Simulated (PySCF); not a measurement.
Isomers of C6H4INO2, mass 248.929 u with the commonest isotopes. Theory: PySCF 2.14.0, PBE0-D3(BJ)/def2-SVP geometry optimisation, gas phase, def2 core potentials past Kr. One conformer each, none proved a minimum here; rigid rotors.

Problem. Order these by radius of gyration √(Σ m r²/M), largest first.
A. `O=[N+]([O-])c1ccc(I)cc1`
B. `O=[N+]([O-])c1cccc(I)c1`
C. `O=[N+]([O-])c1ccccc1I`

Solution. A (2.743 Å), B (2.551 Å), C (2.155 Å).

Problem. Order these by rotational constant C, largest first.
A. `O=[N+]([O-])C1=CC=C(I)C=C1`
B. `O=[N+]([O-])c1ccccc1I`
C. `[N+]([O-])(c1cccc(I)c1)=O`

Solution. B (441.5 MHz), C (311.9 MHz), A (269.9 MHz).

Problem. Order these by rotational constant A, largest first.
A. `O=[N+]([O-])C1=CC=CC=C1I`
B. `O=[N+]([O-])c1ccc(I)cc1`
C. `c1cc(cc(c1)I)[N+]([O-])=O`

Solution. B (3987 MHz), C (2044 MHz), A (1265 MHz).

```json
{"SMILES": "O=[N+]([O-])c1ccccc1I", "point group": "C1", "Ia (u·Å²)": "399.45", "Ib (u·Å²)": "768.15", "Ic (u·Å²)": "1144.72", "κ": "-0.47", "μa (D)": "1.31", "μb (D)": "4.17", "μc (D)": "0.05"}
{"SMILES": "O=[N+]([O-])c1cccc(I)c1", "point group": "near Cs", "Ia (u·Å²)": "247.25", "Ib (u·Å²)": "1372.95", "Ic (u·Å²)": "1620.10", "κ": "-0.94", "μa (D)": "2.24", "μb (D)": "3.09", "μc (D)": "0.01"}
{"SMILES": "O=[N+]([O-])c1ccc(I)cc1", "point group": "C2v", "Ia (u·Å²)": "126.76", "Ib (u·Å²)": "1745.76", "Ic (u·Å²)": "1872.51", "κ": "-0.99", "μa (D)": "3.31", "μb (D)": "0.00", "μc (D)": "0.01"}
```

Run times: 3 timed runs behind this (PBE0-D3(BJ)/def2-SVP geometry optimisation; inputs of 14 atoms) needed 1.9 to 2.6 min of wall time each, on one thread of various Arm Neoverse and Intel Xeon processors. The hosts were shared with other jobs, which can slow a run.
